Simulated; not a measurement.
`[CH3][In]([F])[Cl]` + `CC(C)(C)O` → `CC(C)(C)[O][In]([F])[Cl]` + CH₄  (ligand exchange at the In–C bond)

Isolated molecules relaxed with PBE0-D4/def2-TZVP; ΔE leaves out vibrations. CCSD(T)/CBS adds triple-zeta CCSD(T) − MP2 to the extrapolated MP2 energy (def2 sets, frozen cores). This one scheme is used for every species. Functionals use def2-TZVPP. B3LYP here is the variant with VWN-RPA as its local correlation; programs differ in this. def2 core potentials past Kr. For In outer-core shells are correlated without core-valence functions, which leaves a few kJ/mol of doubt a bond. One conformer a species, not always the lowest.

`[CH3][In]([F])[Cl]`:

Z-matrix (Å, degrees):
```
C
In 1 2.122
H 1 1.089 2 109.1
H 1 1.090 2 108.9 3 119.1
H 1 1.088 2 109.1 3 -120.6
F 2 1.947 1 121.8 3 125.3
Cl 2 2.316 1 129.4 3 -54.8
```

`CC(C)(C)O`:

Z-matrix (Å, degrees):
```
C
C 1 1.523
H 1 1.093 2 111.3
H 1 1.092 2 110.2 3 120.5
H 1 1.095 2 110.7 3 -119.7
C 2 1.517 1 110.8 3 -61.9
C 2 1.523 1 110.7 3 61.4
O 2 1.426 1 109.7 3 -177.5
H 6 1.092 2 110.2 1 -178.1
H 6 1.092 2 110.2 1 -58.7
H 6 1.092 2 110.8 1 61.6
H 7 1.093 2 111.3 1 -61.3
H 7 1.092 2 110.2 1 178.2
H 7 1.095 2 110.7 1 58.4
H 8 0.961 2 108.1 1 -60.8
```

`CC(C)(C)[O][In]([F])[Cl]`:

```xyz
17

C     1.045    0.917    0.485
C    -0.293    0.285    0.130
C    -0.552   -0.944    0.989
C    -1.420    1.296    0.291
O    -0.313   -0.074   -1.252
In    0.945   -1.355   -2.026
F     0.718   -1.684   -3.917
Cl    2.658   -2.535   -1.036
H     1.243    1.770   -0.167
H     1.059    1.264    1.521
H     1.860    0.192    0.376
H    -1.493   -1.416    0.698
H    -0.611   -0.683    2.049
H     0.258   -1.675    0.880
H    -1.243    2.160   -0.352
H    -1.489    1.637    1.326
H    -2.372    0.845    0.005
```

CH₄:

```xyz
5

C     0.000    0.000    0.000
H     0.459    0.402    0.903
H    -1.078   -0.069    0.140
H     0.404   -0.991   -0.203
H     0.215    0.659   -0.841
```

CCSD(T)/CBS gives -7.8 kcal/mol.

Question: Another level gave -6.3 kcal/mol. Which?
A. CAM-B3LYP-D4/def2-TZVPP
B. B97M-V/def2-TZVPP
C. B3LYP/def2-TZVPP
D. PBE-QIDH/def2-TZVPP

Answer: A. CAM-B3LYP-D4 -6.3, PBE-QIDH -5.0, B3LYP -4.0, B97M-V -9.0 kcal/mol.

Largest T1 diagnostic among the species: 0.015.

From BLYP to BHLYP (50 % exact exchange), in def2-TZVPP and without D4, ΔE moves by +1.3 kcal/mol. In def2-TZVPP, CCSD(T) changes the Hartree–Fock value by −2.9 kcal/mol (the triples alone add −1.2 kcal/mol) and MP2 changes it by −3.0 kcal/mol.

CCSD(T)/CBS has its own doubt, a few kJ/mol and more with outer-core shells, so smaller differences from it don't rank the levels.

Wall-clock times of runs on species here (5 to 17 atoms): PBE0-D4/def2-TZVPP single point (4 runs), 0.25 to 6 s each on 2 to 4 threads, plus one NVIDIA H100 GPU for one of the runs; B3LYP-D4/def2-TZVPP single point (4 runs), 0.4 to 9 s each on 2 to 4 threads, plus one NVIDIA H100 GPU for one of the runs; PBE0-D4/def2-TZVP relaxation (4 runs), 0.85 to 55 s each on 2 to 4 threads, plus one NVIDIA H100 GPU for one of the runs; PBE0-D4/def2-TZVP vibrational analysis (2 runs), 1.7 to 81 s each on 2 to 4 threads. The processor was Arm Neoverse V1 (where recorded). Some hosts and some GPUs were shared, so the times are rough. The program was a development build.
